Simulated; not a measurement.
## Worked example: SiH2(CH3)2 + C2H6O2Si → SiH2(CH3)(OH) + C3H8OSi

Species: SiH2(CH3)2 (dimethylsilane), singlet; C2H6O2Si `C=C[SiH](O)O`, singlet; SiH2(CH3)(OH), singlet; C3H8OSi `C=C[SiH](C)O`, singlet. The partners trade CH3 for OH; both sit on Si, so the bond types are kept.

Shapes, held fixed at every level: PBE0-D4/def2-TZVP. Flexible molecules stand in one conformer, not always the lowest. Programs: an electronic-structure code. The zero-point and thermal change to 298 K, harmonic and unscaled (PBE0-D4/def2-TZVP), is -1.0 kJ/mol.

At CCSD(T)/CBS estimate; 1 Eh = 2625.50 kJ/mol:

| species | energy (Eh) |
| --- | --- |
| SiH2(CH3)2 | -370.015948 |
| C2H6O2Si | -519.231913 |
| SiH2(CH3)(OH) | -405.969455 |
| C3H8OSi | -483.270440 |

Question: Work out ΔH(298 K) of the reaction at this level.

Answer: 
1. Products less reactants: (-405.969455) + (-483.270440) − [(-370.015948) + (-519.231913)] = 0.007966 Eh = +20.9 kJ/mol.
2. With the thermal change: +20.9 + (-1.0) = +19.9 kJ/mol.

Other levels give +19.8 (B3LYP-D4/def2-TZVPP) to +23.6 kJ/mol (CCSD/def2-SVP). No measured value is set beside it here. The CBS estimate extrapolates MP2 from def2-TZVPP and def2-QZVPP and adds CCSD(T) − MP2 in the triple-zeta set, cores frozen.

Cost: 24 of the runs behind this (inputs of 9 to 13 atoms) took 1.9 s to 5.8 min of wall time each (median 9.3 s), on 2 to 4 threads of Arm Neoverse V2 (where recorded). Some hosts were shared with other jobs. The program was a development build.
